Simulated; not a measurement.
Reactions of CH₇AlO₂Si, SMILES `[CH3][Al]([OH])[O][SiH3]`.

Isolated molecules relaxed with PBE0-D4/def2-TZVP; ΔE leaves out vibrations. CCSD(T)/CBS is the MP2 limit (def2-TZVPP, def2-QZVPP) plus CCSD(T) − MP2 in def2-TZVPP, frozen cores. This one scheme is used for every species. Functionals use def2-TZVPP. Open shells (•) are unrestricted, without spin–orbit coupling. For Ga, Se outer-core shells are correlated without core-valence functions, which leaves a few kJ/mol of doubt a bond. Scalar relativity is left out up to krypton. One conformer a species, not always the lowest. Close contacts that the SMILES don't draw, and that count in the energies: Ga···O 2.10 Å in `[CH3][Al]([OH])[Se][GaH2]`; B···O 1.95 Å in `O=CB[SiH2]F`.

```json
{"reaction": "`[CH3][Al]([OH])[O][SiH3]` → `[CH3][Al][O][SiH3]`• + `[OH]`•", "ωB97X-V (kcal/mol)": "132.9", "ωB97M-V (kcal/mol)": "134.7", "CCSD(T)/CBS(def2) (kcal/mol)": "135.3"}
{"reaction": "`[CH3][Al]([OH])[O][SiH3]` → `C[O][Al]([OH])[SiH3]`", "ωB97X-V (kcal/mol)": "47.5", "ωB97M-V (kcal/mol)": "50.4", "CCSD(T)/CBS(def2) (kcal/mol)": "50.0"}
{"reaction": "`[CH3][Al]([OH])[O][SiH3]` + NH₃ → `[CH3][Al]([NH2])[OH]` + `O[SiH3]`", "ωB97X-V (kcal/mol)": "18.1", "ωB97M-V (kcal/mol)": "18.0", "CCSD(T)/CBS(def2) (kcal/mol)": "18.2"}
{"reaction": "`[CH3][Al]([OH])[O][SiH3]` → `[CH3][Al]([OH])[OH]` + `[SiH2]`", "ωB97X-V (kcal/mol)": "85.3", "ωB97M-V (kcal/mol)": "81.6", "CCSD(T)/CBS(def2) (kcal/mol)": "82.9"}
{"reaction": "`[CH3][Al]([OH])[O][SiH3]` + `[GaH2][SeH]` → `[CH3][Al]([OH])[Se][GaH2]` + `O[SiH3]`", "ωB97X-V (kcal/mol)": "2.0", "ωB97M-V (kcal/mol)": "1.4", "CCSD(T)/CBS(def2) (kcal/mol)": "1.0"}
{"reaction": "`[CH3][Al]([OH])[O][SiH3]` + `C[NH][AlH][Cl]` → `[SiH3][NH][AlH][Cl]` + `C[O][Al]([CH3])[OH]`", "ωB97X-V (kcal/mol)": "18.2", "ωB97M-V (kcal/mol)": "18.3", "CCSD(T)/CBS(def2) (kcal/mol)": "18.9"}
{"reaction": "`[CH3][Al]([OH])[O][SiH3]` → `[CH3][Al]([OH])[SiH2]O`", "ωB97X-V (kcal/mol)": "42.1", "ωB97M-V (kcal/mol)": "43.5", "CCSD(T)/CBS(def2) (kcal/mol)": "42.8"}
{"reaction": "`[CH3][Al]([OH])[O][SiH3]` + `O=CB[SiH2]F` → `[CH3][Al]([OH])[SiH2]F` + `O=CBO[SiH3]`", "ωB97X-V (kcal/mol)": "2.1", "ωB97M-V (kcal/mol)": "2.7", "CCSD(T)/CBS(def2) (kcal/mol)": "3.0"}
{"reaction": "`[CH3][Al]([OH])[O][SiH3]` + H₂ → `[CH3][AlH][O][SiH3]` + H₂O", "ωB97X-V (kcal/mol)": "29.2", "ωB97M-V (kcal/mol)": "29.7", "CCSD(T)/CBS(def2) (kcal/mol)": "29.6"}
{"reaction": "`[CH3][Al]([OH])[O][SiH3]` + HCl → `[CH3][Al]([Cl])[O][SiH3]` + H₂O", "ωB97X-V (kcal/mol)": "-6.8", "ωB97M-V (kcal/mol)": "-6.8", "CCSD(T)/CBS(def2) (kcal/mol)": "-7.4"}
```

Largest T1 diagnostic: 0.019, for `O=CB[SiH2]F`.

Wall-clock times of runs on species here (2 to 12 atoms): CCSD(T)/def2-QZVPP single point (6 runs), 0.15 to 10 s each on 2 threads; wB97X-V/def2-TZVPP single point (23 runs), 0.15 to 18 s each on 2 to 4 threads, plus one NVIDIA H100 GPU for one of the runs; MP2/def2-QZVPP single point (17 runs), 4.3 to 37 s each on 2 to 4 threads, plus one NVIDIA H100 GPU for one of the runs; CCSD(T)/def2-TZVPP single point (23 runs), 0.1 s to 4.7 min each on 2 to 4 threads, plus one NVIDIA H100 GPU for one of the runs. They ran on various AMD EPYC, Arm Neoverse and Intel Xeon processors (where recorded). Some hosts and some GPUs were shared, so the times are rough. The program was a development build.
